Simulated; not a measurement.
Reactions of H₈O₂Si₃, SMILES `O[SiH]([SiH3])O[SiH3]`.

Isolated molecules relaxed with PBE0-D4/def2-TZVP; ΔE leaves out vibrations. CCSD(T)/CBS adds triple-zeta CCSD(T) − MP2 to the extrapolated MP2 energy (def2 sets, frozen cores). This one scheme is used for every species. DFT in def2-TZVPP. B3LYP here is the variant with VWN-RPA as its local correlation; programs differ in this. No spin–orbit coupling; open shells (•) take unrestricted orbitals. For Br outer-core shells are correlated without core-valence functions, which leaves a few kJ/mol of doubt a bond. Scalar relativity is left out up to krypton. One conformer a species, not always the lowest.

```tsv
reaction	B3LYP-D4 (kJ/mol)	PBE-D4 (kJ/mol)	r2SCAN-D4 (kJ/mol)	CCSD(T)/CBS(def2) (kJ/mol)
`O[SiH]([SiH3])O[SiH3]` + `B[SiH2][SiH3]` → `B[SiH]([SiH3])O[SiH3]` + `O[SiH2][SiH3]`	33	34	36	35
`O[SiH]([SiH3])O[SiH3]` → `[SiH3]`• + `O[SiH]O[SiH3]`•	317	317	307	337
`O[SiH]([SiH3])O[SiH3]` + `N[SiH2]O[SiH3]` → `N[SiH]([SiH3])O[SiH3]` + `O[SiH](O)[SiH3]`	106	79	101	109
`O[SiH]([SiH3])O[SiH3]` + HBr → `O[SiH](Br)O[SiH3]` + SiH₄	-119	-106	-121	-125
`O[SiH]([SiH3])O[SiH3]` + `O[BH][AlH2]` → `[AlH2][BH]O[SiH3]` + `O[SiH](O)[SiH3]`	22	21	22	20
`O[SiH]([SiH3])O[SiH3]` + `B1C[SiH2]1` → `[SiH3]O[SiH2][SiH3]` + `O[SiH]1BC1`	25	24	25	25
`O[SiH]([SiH3])O[SiH3]` + `C=N[SiH2]N` → `C=N[SiH2]N[SiH3]` + `O[SiH](O)[SiH3]`	49	41	47	46
`O[SiH]([SiH3])O[SiH3]` → `O[SiH]` + `[SiH3]O[SiH3]`	195	209	220	199
`O[SiH]([SiH3])O[SiH3]` → `[SiH3]O[SiH2]O[SiH3]`	-114	-85	-106	-116
`O[SiH]([SiH3])O[SiH3]` + `CC` → `CC[SiH](O)[SiH3]` + `O[SiH3]`	134	119	130	130
```

Largest T1 diagnostic: 0.016, for `O[SiH]`.

Wall times of runs on species here (2 to 15 atoms): PBE-D4/def2-TZVPP single point (25 runs), 0.4 to 7.5 s each on 2 to 4 threads, plus one NVIDIA H100 GPU for 2 of the runs; PBE0-D4/def2-TZVP vibrational analysis (22 runs), 3.5 s to 4.2 min each on 2 to 4 threads, plus one NVIDIA H100 GPU for 2 of the runs. They ran on various AMD EPYC, Arm Neoverse and Intel Xeon processors (where recorded). Some hosts and some GPUs were shared with other jobs. The program was a development build.
